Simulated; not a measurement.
Series CuX(NCMe): PBE0-D4/def2-TZVPD single points on relaxed structures, gas phase. A negative affinity means that the extra electron isn't bound at that geometry and level; within about 0.2 eV of zero the sign isn't settled. Binding counts from free atoms in the multiplicity of their measured ground term, without zero-point energy. Names give formal oxidation states. The structures are stationary points that may keep the symmetry of their start. Remarks come from the PBE and PBE0 runs and from stability tests at other levels; not every state was tested. A HOMO above zero means that the electron is unbound at that level and held by the basis, or that self-interaction error raises the level; the energy of removing that electron tells which. HOMO above LUMO (over both spins in singlets and doublets, within one spin in higher multiplets; at PBE or PBE0), or a gap under 0.15 eV within one spin, warns that the state may not be the lowest or that an electron is smeared out.

| species | atoms | state | geometry | HOMO (eV) | LUMO (eV) | gap (eV) | vertical EA (eV) | binding per atom (eV) | point group (within 0.1 Å) | remarks |
| --- | --- | --- | --- | --- | --- | --- | --- | --- | --- | --- |
| Cu(NCMe)F (C2H3CuFN) | 8 | singlet | PBE-D4/def2-SVP | -6.71 | -1.07 | 5.64 | -0.28 | 4.08 | C3v | HOMO above zero (-1 doublet) |
| Cu(NCMe)H (C2H4CuN) | 8 | singlet | B3LYP-D4/def2-SVP | -5.69 | -0.76 | 4.92 | -0.39 | 3.84 | C3v | HOMO above zero (-1 doublet) |
| Cu(NCMe)Cl (C2H3ClCuN) | 8 | singlet | B3LYP-D4/def2-SVP | -6.71 | -1.08 | 5.63 | -0.20 | 4.03 | C3v | HOMO above zero (-1 doublet) |
| Cu(NCMe)(SH) (C2H4CuNS) | 9 | singlet | PBE-D4/def2-SVP | -5.51 | -1.13 | 4.37 | -0.24 | 3.89 | – | HOMO above zero (-1 doublet), gap within one spin near zero at PBE or PBE0 (-1 doublet) |
| Cu(NCMe)(OH) (C2H4CuNO) | 9 | singlet | r2SCAN-D4/def2-SVP | -5.94 | -0.85 | 5.09 | -0.37 | 4.01 | – | HOMO above zero (-1 doublet) |

Task: Estimate the rows for Cu(NCMe)(NH2) (C2H5CuN2) (singlet, PBE-D4/def2-SVP geometry); Cu(NCMe)(SMe) (C3H6CuNS) (singlet, r2SCAN-D4/def2-SVP geometry).

Result: 
| species | atoms | state | geometry | HOMO (eV) | LUMO (eV) | gap (eV) | vertical EA (eV) | binding per atom (eV) | point group (within 0.1 Å) | remarks |
| --- | --- | --- | --- | --- | --- | --- | --- | --- | --- | --- |
| Cu(NCMe)(NH2) (C2H5CuN2) | 10 | singlet | PBE-D4/def2-SVP | -5.06 | -0.84 | 4.22 | -0.41 | 3.87 | – | HOMO above zero (-1 doublet) |
| Cu(NCMe)(SMe) (C3H6CuNS) | 12 | singlet | r2SCAN-D4/def2-SVP | -5.04 | -1.04 | 4.00 | -0.26 | 3.96 | – | HOMO above zero (-1 doublet), gap within one spin near zero at PBE or PBE0 (-1 doublet) |

The gap (eV) runs from 4.00 (Cu(NCMe)(SMe)) to 5.64 (Cu(NCMe)F). The vertical EA (eV) runs from -0.41 (Cu(NCMe)(NH2)) to -0.20 (Cu(NCMe)Cl).

Wall-clock times, where recorded: PBE0-D4/def2-TZVP single point (7 runs, 8 to 12 atoms), 1.4 to 4.8 s each; PBE-D4/def2-SVP relaxation (3 runs, 8 to 10 atoms), 5.5 to 10 s each; PBE0-D4/def2-TZVPD single point (14 runs, 8 to 12 atoms), 1.7 to 49 s each; B3LYP-D4/def2-SVP relaxation (2 runs, 8 atoms), 6.5 to 11 s each; r2SCAN-D4/def2-SVP relaxation (2 runs, 9 to 12 atoms), 13 to 18 s each. They ran on 4 threads of various Arm Neoverse and Intel Xeon processors. Launch command of the longest: `dft run in.yaml --threads 4 --pin off --events-out ev --progress --plain --max-ram 4787MiB`. This isn't a like-for-like benchmark. The hosts were shared, so the times are rough. The program was a development build.
